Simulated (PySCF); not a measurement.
Cr(Bz)(CO)3 anion (C₉H₆CrO₃), SMILES [O+]#[C-]->[Cr](<-[C-]#[O+])<-[C-]#[O+].c1ccccc1 (of its parts, which are bonded in the computed structure), charge -1, multiplicity 2. Atoms are numbered in the order given.

```xyz
19

Cr    -0.0300    -0.1685     0.0000
C      0.3591     1.8588     1.2130
C      0.9726     2.3470     0.0000
C      0.3591     1.8588    -1.2130
C     -0.9835     1.4123    -1.2305
C     -1.7012     1.2104     0.0000
C     -0.9835     1.4123     1.2305
H      0.8963     1.9344     2.1692
H      2.0412     2.5945     0.0000
H      0.8963     1.9344    -2.1692
H     -1.4587     1.1446    -2.1838
H     -2.7511     0.8957     0.0000
H     -1.4587     1.1446     2.1838
O     -0.7994    -2.2488     2.0111
C     -0.4851    -1.4153     1.2256
O      2.8371    -1.1175     0.0000
C      1.7223    -0.7163     0.0000
O     -0.7994    -2.2488    -2.0111
C     -0.4851    -1.4153    -1.2256
```
Charge -1, spin multiplicity 2.

Geometry: PBE-D3(BJ)/def2-SVPD. The spin state was assumed, not searched. The isomer is the one that the SMILES or the coordinates give; other isomers of the formula were not compared.

Level of theory: PySCF with CAM-B3LYP/def2-SVPD.

Mulliken values depend strongly on the basis, most of all with diffuse functions as here. Atomic charges (e):

```
atom  Mulliken  meta-Löwdin  Mulliken spin
----  --------  -----------  -------------
Cr1      -0.67         0.27           0.37
C2       -0.19        -0.16          -0.11
C3        0.71        -0.24           0.76
C4       -0.19        -0.16          -0.11
C5        0.43        -0.14           0.06
C6        0.09        -0.24           0.14
C7        0.43        -0.14           0.06
H8       -0.47         0.09           0.00
H9        0.23         0.08          -0.07
H10      -0.47         0.09           0.00
H11      -0.15         0.10           0.00
H12      -0.39         0.09           0.00
H13      -0.15         0.10           0.00
O14      -0.37        -0.37          -0.02
C15       0.25         0.12          -0.05
O16      -0.42        -0.36           0.00
C17       0.45         0.12           0.03
O18      -0.37        -0.37          -0.02
C19       0.25         0.12          -0.05
```
